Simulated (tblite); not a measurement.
Species: C₅H₇BO₂S.
SMILES with atom numbers: `[CH2:1]=[CH:2][CH2:3][O:4][B:5]([OH:6])[CH:7]=[C:8]=[S:9]` (hydrogens: H10, H11 on C1; H12 on C2; H13, H14 on C3; H15 on O6; H16 on C7)

Computed with GFN2-xTB (tblite), gas phase: L-BFGS steps from a force-field or distance-geometry start until the largest atomic force falls under 0.01 eV/Å.

Step 84: E = -731.3902 eV
```
atom  x, y, z in Å  |  force x, y, z in eV/Å
C1     -3.3376    0.2354   -0.3766    0.024  -0.006  -0.011
C2     -2.0666    0.4596   -0.6539    0.011   0.021   0.065
C3     -0.9445   -0.4239   -0.1772   -0.019  -0.017  -0.001
O4      0.3227    0.0737   -0.5397   -0.033   0.029  -0.003
B5      1.3550    0.3251    0.3054   -0.004  -0.023   0.009
O6      1.3090    0.3010    1.6573   -0.054   0.003   0.044
C7      2.7173    0.6403   -0.3965    0.005   0.008  -0.025
C8      3.8792    0.5883    0.1766   -0.051  -0.009  -0.018
S9      5.2527    0.4689    0.8952   -0.019   0.033   0.014
H10    -4.1187    0.8841   -0.7338    0.019  -0.028   0.005
H11    -3.6469   -0.6137    0.2123   -0.012   0.035  -0.002
H12    -1.7673    1.3091   -1.2489    0.065  -0.003  -0.015
H13    -1.0373   -1.4138   -0.6464   -0.028  -0.020   0.001
H14    -1.0299   -0.5690    0.9119    0.006  -0.006  -0.037
H15     0.4488    0.1510    2.0544    0.059  -0.016   0.004
H16     2.6564    0.8603   -1.4514    0.033  -0.001  -0.030
```

Step 85: E = -731.3911 eV
```
atom  x, y, z in Å  |  force x, y, z in eV/Å
C1     -3.3378    0.2396   -0.3775    0.028   0.001   0.003
C2     -2.0649    0.4606   -0.6489    0.016   0.016   0.032
C3     -0.9449   -0.4280   -0.1755   -0.022  -0.023  -0.019
O4      0.3242    0.0661   -0.5371   -0.057   0.043  -0.015
B5      1.3547    0.3239    0.3073    0.035  -0.041   0.000
O6      1.3076    0.3011    1.6590   -0.043   0.006   0.037
C7      2.7177    0.6365   -0.3967   -0.009   0.017  -0.005
C8      3.8804    0.5916    0.1754   -0.052   0.001  -0.018
S9      5.2561    0.4873    0.8928   -0.033   0.026   0.007
H10    -4.1154    0.8907   -0.7385    0.026  -0.028   0.011
H11    -3.6536   -0.6063    0.2129   -0.004   0.031  -0.012
H12    -1.7614    1.3085   -1.2446    0.059  -0.006  -0.010
H13    -1.0395   -1.4152   -0.6506   -0.037  -0.011   0.015
H14    -1.0312   -0.5767    0.9124    0.009  -0.015  -0.022
H15     0.4468    0.1431    2.0504    0.043  -0.012   0.028
H16     2.6535    0.8536   -1.4520    0.040  -0.006  -0.032
```

Step 86: E = -731.3921 eV
```
atom  x, y, z in Å  |  force x, y, z in eV/Å
C1     -3.3378    0.2432   -0.3783    0.025   0.014   0.015
C2     -2.0627    0.4611   -0.6419    0.020   0.011  -0.011
C3     -0.9453   -0.4327   -0.1735   -0.016  -0.023  -0.029
O4      0.3248    0.0591   -0.5361   -0.063   0.040  -0.015
B5      1.3545    0.3222    0.3075    0.057  -0.042  -0.008
O6      1.3058    0.3034    1.6593   -0.013   0.002   0.010
C7      2.7178    0.6346   -0.3985   -0.031   0.016   0.009
C8      3.8805    0.5946    0.1740   -0.046   0.015  -0.013
S9      5.2564    0.5041    0.8932   -0.041   0.019   0.001
H10    -4.1108    0.8978   -0.7432    0.028  -0.022   0.015
H11    -3.6622   -0.5993    0.2124    0.010   0.023  -0.019
H12    -1.7533    1.3074   -1.2376    0.045  -0.007  -0.002
H13    -1.0426   -1.4178   -0.6532   -0.041  -0.002   0.025
H14    -1.0306   -0.5846    0.9134    0.012  -0.025  -0.002
H15     0.4455    0.1352    2.0456    0.013  -0.009   0.056
H16     2.6525    0.8481   -1.4544    0.041  -0.010  -0.031
```

Question: Estimate the geometry and energy of step 87. (The exact step hangs on the optimiser's Hessian estimate; all steps are aligned on step 86, rigid shifts and turns removed.)

Answer: E = -731.3932 eV, largest force 0.080 eV/Å
```
atom  x, y, z in Å  |  force x, y, z in eV/Å
C1     -3.3373    0.2478   -0.3787    0.020   0.026   0.024
C2     -2.0601    0.4614   -0.6352    0.019   0.002  -0.049
C3     -0.9463   -0.4384   -0.1718   -0.006  -0.015  -0.026
O4      0.3239    0.0526   -0.5362   -0.045   0.023  -0.001
B5      1.3543    0.3180    0.3069    0.047  -0.024  -0.014
O6      1.3029    0.3051    1.6590    0.029  -0.007  -0.022
C7      2.7171    0.6331   -0.3997   -0.034   0.005   0.013
C8      3.8801    0.5988    0.1728   -0.023   0.028   0.005
S9      5.2573    0.5241    0.8930   -0.073   0.013  -0.017
H10    -4.1047    0.9065   -0.7473    0.023  -0.012   0.017
H11    -3.6713   -0.5914    0.2111    0.024   0.014  -0.025
H12    -1.7431    1.3060   -1.2298    0.026  -0.004   0.002
H13    -1.0472   -1.4218   -0.6544   -0.039   0.002   0.022
H14    -1.0300   -0.5933    0.9142    0.016  -0.031   0.016
H15     0.4440    0.1264    2.0418   -0.021  -0.006   0.077
H16     2.6529    0.8416   -1.4570    0.037  -0.012  -0.024
```

The energy changes by -0.0011 eV. The first-order estimate −F·Δx gives -0.0015 eV and the mean of the old and new forces, exact on a quadratic surface, -0.0011 eV. The step makes an angle of 77° with the force vector and moves no atom by more than 0.020 Å.

What follows is the cost of the whole relaxation. On an Arm Neoverse V2 with one thread, no GPU, on a shared host, this took 1.3 s wall.
